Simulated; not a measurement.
Reactions of `C[SiH2]C[SiH2]F`.

Calculated with an electronic-structure code (gas phase, PBE0-D4/def2-TZVP geometries, no zero-point term in ΔE). CCSD(T)/CBS is the MP2 limit (def2-TZVPP, def2-QZVPP) plus CCSD(T) − MP2 in def2-TZVPP, frozen cores. This one scheme is used for every species, atoms too. For atomizations the MP2-based limit and the directly extrapolated one differ by several kJ/mol either way, and by 10 to 25 for some Ge, Se and Sn compounds, so smaller differences from it don't rank the levels. No spin–orbit coupling; open shells (•) take unrestricted orbitals. Spin–orbit coupling would lower the free atoms: a little for C, F, Si. For Se outer-core shells are correlated without core-valence functions, so the limit isn't a true one: a few kJ/mol of doubt a bond, and 10 to 20 or more in all where bonds break to atoms. Scalar relativity is left out up to krypton. Each species was taken in one conformer, which may not be the lowest.

Problem. Order these by ΔE at CCSD(T)/CBS, lowest first. (Best estimate.)
A. `C[SiH2]C[SiH2]F` + `NCF` → `C[SiH2]NCF` + `C[SiH2]F`
B. `C[SiH2]C[SiH2]F` → 2 C• + F• + 9 H• + 2 Si•
C. `C[SiH2]C[SiH2]F` + `CC[SeH]` → `CC[Se][SiH2]C` + `C[SiH2]F`
D. `C[SiH2]C[SiH2]F` + `CC#CO` → `CC#C[SiH2]C` + `OC[SiH2]F`
E. `C[SiH2]C[SiH2]F` + `O[SiH2]F` → `C[SiH2]O[SiH2]F` + `C[SiH2]F`
F. `C[SiH2]C[SiH2]F` + H₂O → `C[SiH2]C[SiH2]O` + H–F
G. `C[SiH2]C[SiH2]F` → `F[SiH2]C[SiH3]` + `[CH2]` (triplet)
H. `C[SiH2]C[SiH2]F` → `CC([SiH3])[SiH2]F`

Solution. E (-25.6 kcal/mol), C (-14.4 kcal/mol), A (-9.5 kcal/mol), D (-6.0 kcal/mol), F (+11.3 kcal/mol), H (+14.0 kcal/mol), G (+114.8 kcal/mol), B (+1205.9 kcal/mol).

Largest T1 diagnostic: 0.012, for `CC#CO`.

Wall times of runs on species here (2 to 14 atoms): CCSD(T)/def2-QZVPP single point (3 runs), 0.75 to 5.5 s each on 2 threads; PBE0-D4/def2-TZVP vibrational analysis (11 runs), 0.8 s to 4.7 min each on 2 to 4 threads. They ran on various AMD EPYC, Arm Neoverse and Intel Xeon processors (where recorded). Some hosts were shared with other jobs. The program was a development build.
